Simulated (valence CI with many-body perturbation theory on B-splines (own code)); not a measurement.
# E1 line list for Ra80+

Level of theory: valence CI with perturbative core correlation (CI+MBPT): six valence electrons over a frozen Dirac-Fock core [He], a basis of 9 s, 9 p, 8 d, 6 f, 3 g, 1 h functions for each j, with the one-electron correlation potential Σ1, the two-electron term Σ2, the three-electron term Σ3, Breit, model QED; selected CI, second order for the rest, scaled by the run's own slope (own B-spline code, finite nucleus).

No measured spectrum was set against this ion. As an estimate, large intervals hold to a few tenths of a per cent, small ones and those within an open d or f shell to about a per cent. Among the levels kept, up to 1900 cm⁻¹ of a level comes from second order outside the variational space, and about a tenth of that is noise between levels of different J, which matters for small intervals.

Lines 51 to 100 of 229 in falling wavelength, among levels below 1192.9 Ry, chosen from the strongest by gf and those to the six lowest levels. Wavelengths and rates use the calculated energies. Electric multipoles are in the length gauge with retardation, E1 and E2 with the static RPA response of the core. Weak lines are less certain than strong ones. Lines between different terms over intervals too small for the method are left out, as are lines whose strength nearly cancels. The highest levels of a list are the least certain.

Levels are named by their leading jj configuration (3d3/2^4 stands for four electrons in 3d with j = 3/2), which in mixed levels can hold well under half, so a name can repeat and another be missing. Letters in brackets count levels of one name in rising energy.

| λ vac (nm) | Upper | Lower | A (s⁻¹) | log gf | Branch % |
| --- | --- | --- | --- | --- | --- |
| 3.112 | (2s^2 2p1/2^2 2p3/2 3d5/2) J=3 | (2s^2 2p1/2^2 2p3/2 3p3/2) J=3 | 7.01e+10 | -1.15 | 0.0 |
| 3.108 | (2s 2p1/2^2 2p3/2^2 3p1/2) J=3 | (2s^2 2p1/2 2p3/2^2 3p1/2) J=2 [b] | 1.57e+10 | -1.80 | 0.0 |
| 3.105 | (2s 2p1/2^2 2p3/2^2 3p1/2) J=2 [a] | (2s^2 2p1/2 2p3/2^2 3p1/2) J=2 [b] | 1.15e+10 | -2.08 | 0.0 |
| 2.988 | (2s^2 2p1/2^2 2p3/2 3d5/2) J=1 | (2s^2 2p1/2^2 2p3/2 3p3/2) J=1 | 2.00e+11 | -1.09 | 0.0 |
| 2.801 | (2s 2p1/2^2 2p3/2^2 3s) J=3 | (2s^2 2p1/2 2p3/2^2 3s) J=3 | 2.62e+10 | -1.67 | 0.0 |
| 2.718 | (2s 2p1/2^2 2p3/2^2 3p1/2) J=1 [a] | (2s^2 2p1/2 2p3/2^2 3p1/2) J=0 | 2.67e+10 | -2.05 | 0.0 |
| 2.710 | (2s 2p1/2^2 2p3/2^2 3p1/2) J=3 | (2s^2 2p1/2 2p3/2^2 3p1/2) J=3 | 2.85e+10 | -1.66 | 0.0 |
| 2.708 | (2s 2p1/2^2 2p3/2^2 3p1/2) J=2 [a] | (2s^2 2p1/2 2p3/2^2 3p1/2) J=3 | 6.84e+09 | -2.42 | 0.0 |
| 2.661 | (2s 2p1/2^2 2p3/2^2 3s) J=3 | (2s^2 2p1/2 2p3/2^2 3s) J=2 [a] | 2.71e+10 | -1.70 | 0.0 |
| 2.638 | (2s 2p1/2^2 2p3/2^2 3s) J=2 [a] | (2s^2 2p1/2 2p3/2^2 3s) J=2 [b] | 2.29e+10 | -1.92 | 0.0 |
| 2.624 | (2s 2p1/2^2 2p3/2^2 3p1/2) J=3 | (2s^2 2p1/2 2p3/2^2 3p1/2) J=2 [a] | 2.36e+10 | -1.77 | 0.0 |
| 2.622 | (2s 2p1/2^2 2p3/2^2 3p1/2) J=2 [a] | (2s^2 2p1/2 2p3/2^2 3p1/2) J=2 [a] | 3.13e+10 | -1.79 | 0.0 |
| 2.581 | (2s 2p1/2^2 2p3/2^2 3p1/2) J=2 [a] | (2s^2 2p1/2 2p3/2^2 3p1/2) J=1 [a] | 4.94e+10 | -1.61 | 0.0 |
| 2.530 | (2s 2p1/2^2 2p3/2^2 3s) J=2 [a] | (2s^2 2p1/2 2p3/2^2 3s) J=1 [a] | 3.68e+10 | -1.75 | 0.0 |
| 2.453 | (2s 2p1/2^2 2p3/2^2 3s) J=2 [a] | (2s^2 2p1/2 2p3/2^2 3s) J=2 [a] | 1.56e+09 | -3.15 | 0.0 |
| 2.443 | (2s 2p1/2^2 2p3/2^2 3s) J=1 [a] | (2s^2 2p1/2 2p3/2^2 3s) J=1 [b] | 5.82e+10 | -1.81 | 0.0 |
| 2.427 | (2s 2p1/2^2 2p3/2^2 3s) J=1 [a] | (2s^2 2p1/2 2p3/2^2 3s) J=0 | 1.49e+10 | -2.40 | 0.0 |
| 2.378 | (2s 2p1/2^2 2p3/2^3) J=2 | (2s^2 2p1/2 2p3/2^3) J=2 | 6.04e+10 | -1.59 | 0.1 |
| 2.374 | (2s 2p1/2^2 2p3/2^2 3p1/2) J=1 [a] | (2s^2 2p1/2 2p3/2^2 3p1/2) J=1 [b] | 6.62e+10 | -1.78 | 0.0 |
| 2.367 | (2s 2p1/2^2 2p3/2^2 3p1/2) J=0 | (2s^2 2p1/2 2p3/2^2 3p1/2) J=1 [b] | 1.58e+11 | -1.88 | 0.2 |
| 2.313 | (2s 2p1/2^2 2p3/2^2 3p1/2) J=1 [b] | (2s^2 2p1/2 2p3/2^2 3p1/2) J=2 [b] | 5.08e+10 | -1.91 | 0.0 |
| 2.308 | (2s 2p1/2^2 2p3/2^2 3p1/2) J=2 [b] | (2s^2 2p1/2 2p3/2^2 3p1/2) J=2 [b] | 1.95e+10 | -2.11 | 0.0 |
| 2.300 | (2s 2p1/2 2p3/2^4) J=1 | (2s^2 2p3/2^4) J=0 | 7.84e+10 | -1.73 | 0.1 |
| 2.300 | (2s 2p1/2^2 2p3/2^3) J=2 | (2s^2 2p1/2 2p3/2^3) J=1 | 6.86e+10 | -1.57 | 0.1 |
| 2.229 | (2s 2p1/2^2 2p3/2^2 3s) J=0 | (2s^2 2p1/2 2p3/2^2 3s) J=1 [b] | 9.93e+10 | -2.13 | 0.0 |
| 2.129 | (2s 2p1/2^2 2p3/2^2 3s) J=1 [b] | (2s^2 2p1/2 2p3/2^2 3s) J=2 [b] | 7.90e+10 | -1.79 | 0.0 |
| 2.081 | (2s 2p1/2^2 2p3/2^2 3p1/2) J=2 [b] | (2s^2 2p1/2 2p3/2^2 3p1/2) J=3 | 1.35e+11 | -1.36 | 0.0 |
| 2.058 | (2s 2p1/2^2 2p3/2^2 3s) J=1 [b] | (2s^2 2p1/2 2p3/2^2 3s) J=1 [a] | 2.44e+10 | -2.33 | 0.0 |
| 2.053 | (2s 2p1/2^2 2p3/2^2 3s) J=2 [b] | (2s^2 2p1/2 2p3/2^2 3s) J=3 | 1.04e+11 | -1.48 | 0.0 |
| 2.034 | (2s 2p1/2^2 2p3/2^2 3p1/2) J=1 [b] | (2s^2 2p1/2 2p3/2^2 3p1/2) J=2 [a] | 6.01e+10 | -1.95 | 0.0 |
| 2.030 | (2s 2p1/2^2 2p3/2^2 3p1/2) J=2 [b] | (2s^2 2p1/2 2p3/2^2 3p1/2) J=2 [a] | 1.84e+10 | -2.25 | 0.0 |
| 2.010 | (2s 2p1/2^2 2p3/2^2 3p1/2) J=1 [b] | (2s^2 2p1/2 2p3/2^2 3p1/2) J=1 [a] | 2.82e+10 | -2.29 | 0.0 |
| 2.007 | (2s 2p1/2^2 2p3/2^2 3s) J=1 [b] | (2s^2 2p1/2 2p3/2^2 3s) J=2 [a] | 5.27e+09 | -3.02 | 0.0 |
| 1.977 | (2s 2p1/2^2 2p3/2^2 3s) J=2 [b] | (2s^2 2p1/2 2p3/2^2 3s) J=2 [a] | 2.43e+10 | -2.15 | 0.0 |
| 1.967 | (2s 2p1/2^2 2p3/2^3) J=1 | (2s^2 2p1/2 2p3/2^3) J=2 | 1.75e+11 | -1.52 | 0.1 |
| 1.956 | (2p1/2^2 2p3/2^4) J=0 | (2s 2p1/2 2p3/2^4) J=1 | 5.39e+11 | -1.51 | 0.2 |
| 1.913 | (2s 2p1/2^2 2p3/2^3) J=1 | (2s^2 2p1/2 2p3/2^3) J=1 | 4.27e+10 | -2.15 | 0.0 |
| 1.168 | (2s^2 2p1/2^2 2p3/2 3d3/2) J=2 | (2s^2 2p1/2^2 2p3/2 3p1/2) J=2 | 2.90e+12 | -0.53 | 0.9 |
| 1.167 | (2s^2 2p1/2^2 2p3/2 3d3/2) J=2 | (2s^2 2p1/2^2 2p3/2 3p1/2) J=1 | 2.96e+12 | -0.52 | 0.9 |
| 1.164 | (2s^2 2p1/2^2 2p3/2 3p3/2) J=1 | (2s^2 2p1/2^2 2p3/2 3s) J=1 | 7.00e+12 | -0.37 | 59.3 |
| 1.158 | (2s^2 2p1/2^2 2p3/2 3d3/2) J=3 | (2s^2 2p1/2^2 2p3/2 3p1/2) J=2 | 6.00e+12 | -0.07 | 5.3 |
| 1.153 | (2s^2 2p1/2^2 2p3/2 3p3/2) J=3 | (2s^2 2p1/2^2 2p3/2 3s) J=2 | 8.79e+12 | 0.09 | 73.8 |
| 1.152 | (2s^2 2p1/2^2 2p3/2 3d3/2) J=1 | (2s^2 2p1/2^2 2p3/2 3p1/2) J=2 | 1.07e+12 | -1.20 | 0.1 |
| 1.152 | (2s^2 2p1/2^2 2p3/2 3p3/2) J=1 | (2s^2 2p1/2^2 2p3/2 3s) J=2 | 1.51e+12 | -1.05 | 12.8 |
| 1.151 | (2s^2 2p1/2^2 2p3/2 3d3/2) J=1 | (2s^2 2p1/2^2 2p3/2 3p1/2) J=1 | 5.05e+12 | -0.52 | 0.6 |
| 1.144 | (2s^2 2p1/2^2 2p3/2 3d3/2) J=0 | (2s^2 2p1/2^2 2p3/2 3p1/2) J=1 | 6.25e+12 | -0.91 | 99.4 |
| 1.125 | (2s^2 2p1/2^2 2p3/2 3p3/2) J=2 | (2s^2 2p1/2^2 2p3/2 3s) J=1 | 4.88e+12 | -0.33 | 42.8 |
| 1.114 | (2s^2 2p1/2^2 2p3/2 3p3/2) J=2 | (2s^2 2p1/2^2 2p3/2 3s) J=2 | 4.84e+12 | -0.35 | 42.5 |
| 1.091 | (2s^2 2p1/2^2 2p3/2 3p3/2) J=0 | (2s^2 2p1/2^2 2p3/2 3s) J=1 | 1.06e+13 | -0.72 | 56.5 |
| 0.9596 | (2s^2 2p1/2^2 2p3/2 3d5/2) J=2 | (2s^2 2p1/2^2 2p3/2 3p1/2) J=2 | 8.90e+09 | -3.21 | 0.0 |

Time and hardware: the calculation behind this needed 4.8 min of wall time on one thread of Intel Xeon at 2.3 GHz. The host was shared with other jobs.
